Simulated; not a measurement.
Reactions of CH9BSi2, SMILES `C[SiH2]B[SiH3]`.

Isolated molecules relaxed with PBE0-D4/def2-TZVP; ΔE leaves out vibrations. CBS: MP2 limit from def2 TZ/QZ plus the TZ coupled-cluster correction, frozen cores. This one scheme is used for every species. Functionals use def2-TZVPP. def2 core potentials past Kr. For As, Sn outer-core shells are correlated without core-valence functions, which leaves a few kJ/mol of doubt a bond. Scalar relativity is left out up to krypton. One conformer a species, not always the lowest.

```csv
reaction,CCSD(T)/CBS(def2) (eV)
`C[SiH2]B[SiH3]` + SiH₄ → `[SiH3]B[SiH3]` + `C[SiH3]`,0.00
`C[SiH2]B[SiH3]` + `OCCCF` → `COCCCF` + `[SiH3]B[SiH3]`,0.82
`C[SiH2]B[SiH3]` + `[SiH3]OCS` → `[SiH3]OCS[SiH3]` + `B[SiH2]C`,-0.66
`C[SiH2]B[SiH3]` + `C[SiH2]O` → `C[SiH2]OB[SiH3]` + `C[SiH3]`,-1.57
`C[SiH2]B[SiH3]` + `CS[SiH2]O` → `CS[SiH2]O[SiH3]` + `B[SiH2]C`,-1.16
`C[SiH2]B[SiH3]` + `NC(O)=S` → `OC(=S)N[SiH3]` + `B[SiH2]C`,-0.66
`C[SiH2]B[SiH3]` + `[OH][SnH2][OH]` → `C[O][SnH2][OH]` + `[SiH3]B[SiH3]`,1.09
`C[SiH2]B[SiH3]` + `C=N[SiH2]N` → `C=N[SiH2]N[SiH3]` + `B[SiH2]C`,?
`C[SiH2]B[SiH3]` + H₂O → `C[SiH2]BO` + SiH₄,?
`C[SiH2]B[SiH3]` + `C1[SiH2][AsH]1` → `[SiH3][As]1C[SiH2]1` + `B[SiH2]C`,?
```

(1) Fill in the missing values. (An estimate is asked.)

Largest T1 diagnostic: 0.016, for `NC(O)=S`.

Answers

(1) The calculation gave: `C[SiH2]B[SiH3]` + `C=N[SiH2]N` → `C=N[SiH2]N[SiH3]` + `B[SiH2]C`: -0.65 eV; `C[SiH2]B[SiH3]` + H₂O → `C[SiH2]BO` + SiH₄: -1.54 eV; `C[SiH2]B[SiH3]` + `C1[SiH2][AsH]1` → `[SiH3][As]1C[SiH2]1` + `B[SiH2]C`: -0.51 eV.

Wall-clock times of runs on species here (3 to 15 atoms): PBE0-D4/def2-TZVPP single point (23 runs), 0.2 to 4.9 s each; PBE0-D4/def2-TZVP vibrational analysis (18 runs), 0.8 s to 3.5 min each. They ran on 2 to 8 threads of various AMD EPYC, Arm Neoverse and Intel Xeon processors (where recorded). Some hosts were shared, so the times are rough. The program was a development build.
